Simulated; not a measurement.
Reactions of C$_{4}$H$_{11}$Al (`CC[CH](C)[AlH2]`).

Program: an electronic-structure code. Geometries: PBE0-D4/def2-TZVP. ΔE: electronic, gas phase. CCSD(T)/CBS is the MP2 limit (def2-TZVPP, def2-QZVPP) plus CCSD(T) − MP2 in def2-TZVPP, frozen cores. This one scheme is used for every species, atoms too. DFT in def2-TZVPP. B3LYP here is the variant with VWN-RPA as its local correlation; programs differ in this. No spin–orbit coupling; open shells (•) take unrestricted orbitals. Spin–orbit coupling would lower the free atoms: a little for Al, C. Scalar relativity is left out up to krypton. One conformer a species, not always the lowest.

```tsv
reaction	CCSD(T)/CBS(def2) (kJ/mol)
`CC[CH](C)[AlH2]` + `C=C[SiH2]S` → `C=C[SiH2][S][AlH2]` + `CCCC`	-154
`CC[CH](C)[AlH2]` + ethanol → `CC[O][AlH2]` + `CCCC`	-165
`CC[CH](C)[AlH2]` + `[F][ZnH]` → `C[CH2][Zn][F]` + `C[CH2][AlH2]`	?
`CC[CH](C)[AlH2]` + H₂O → `CCC(C)O` + `[AlH3]`	?
`CC[CH](C)[AlH2]` + H₂O → `C[CH]([AlH2])CO` + CH₄	36
`CC[CH](C)[AlH2]` + `C[SiH2]N` → `C[SiH2][NH][AlH2]` + `CCCC`	?
`CC[CH](C)[AlH2]` → Al• + 4 C• + 11 H•	5842
`CC[CH](C)[AlH2]` + H–F → `C[CH](F)[AlH2]` + ethane	53
`CC[CH](C)[AlH2]` + silanol → `[AlH2][O][SiH3]` + `CCCC`	-190
`CC[CH](C)[AlH2]` + `OP([SiH3])S` → `O[P]([AlH2])[SiH3]` + `CCC(C)S`	6
```

**Question.** Fill in the missing values. (An estimate is asked.)

**Answer.** The calculation gave: `CC[CH](C)[AlH2]` + `[F][ZnH]` → `C[CH2][Zn][F]` + `C[CH2][AlH2]`: -20.7 kJ/mol; `CC[CH](C)[AlH2]` + H₂O → `CCC(C)O` + `[AlH3]`: +51.0 kJ/mol; `CC[CH](C)[AlH2]` + `C[SiH2]N` → `C[SiH2][NH][AlH2]` + `CCCC`: -136.8 kJ/mol.

Largest T1 diagnostic: 0.018, for Al•.

Wall times of runs on species here (2 to 16 atoms): PBE0-D4/def2-TZVPP single point (24 runs), 0.15 to 7 s each; PBE0-D4/def2-TZVP vibrational analysis (20 runs), 0.8 s to 4.3 min each. They ran on 2 to 4 threads of various AMD EPYC, Arm Neoverse and Intel Xeon processors (where recorded). Some hosts were shared with other jobs. The program was a development build.
